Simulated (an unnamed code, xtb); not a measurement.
One start, two levels: C3H10Al2 (intended: SMILES C[CH2][AlH][CH2][AlH2]), torsions set: C1-C2-Al3-C4 = -60 deg, C2-Al3-C4-Al5 = -120 deg, H6-C1-C2-Al3 = 120 deg.

```xyz
15

C      0.4448     1.3491     2.0298
C     -0.0766     1.6844     0.6396
Al    -0.9418     0.0977    -0.2161
C      0.1176    -1.5573    -0.5258
Al     0.1492    -1.9629    -2.4744
H      1.5425     1.5119     2.0797
H      0.2336     0.2831     2.2575
H     -0.0573     1.9812     2.7930
H      0.7639     2.0199    -0.0036
H     -0.8257     2.5011     0.7091
H     -2.4803     0.1544    -0.6372
H      1.1540    -1.4082    -0.1596
H     -0.3505    -2.4022     0.0198
H      0.9330    -3.2479    -3.0066
H     -0.6061    -1.0043    -3.5049
```
Charge 0, spin multiplicity 1.

With GFN2-xTB in xtb the first stationary point (very flat minimum (lowest mode 19 cm⁻¹; its symmetry is not resolved)) lies 9.70 kcal/mol below the start; it rearranges (formed Al3–Al5); point group C1.

**Question.** What does PBE0/def2-TZVP, restricted in the unnamed code give from the same start?

**Answer.** A different structure: the first stationary point (minimum) lies 9.06 kcal/mol below the start; the intended bonds are there; point group C1.
Bonds (Å): C1–C2 1.528, C1–H6 1.094, C1–H7 1.094, C1–H8 1.094, C2–Al3 1.963, C2–H9 1.100, C2–H10 1.099, Al3–C4 1.945, Al3–H11 1.595, C4–Al5 1.933, C4–H12 1.098, C4–H13 1.097, Al5–H14 1.591, Al5–H15 1.590; angles (°): C2–C1–H6 112.3, C2–C1–H7 111.8, C2–C1–H8 111.7, H6–C1–H7 107.1, H6–C1–H8 107.0, H7–C1–H8 106.7, C1–C2–Al3 117.3, C1–C2–H9 110.2, C1–C2–H10 110.3, Al3–C2–H9 106.7, Al3–C2–H10 107.6, H9–C2–H10 103.8, C2–Al3–C4 121.7, C2–Al3–H11 119.3 (the first ones only).  Bonds are judged by distance (1.2 times the sum of covalent radii, 1.32 for bridging hydrogen, 1.5 where pieces are held stiffly; atoms across a flat four-ring of two O, N, S or halogen bridges, and doubly bridged s-block atoms, are not joined).
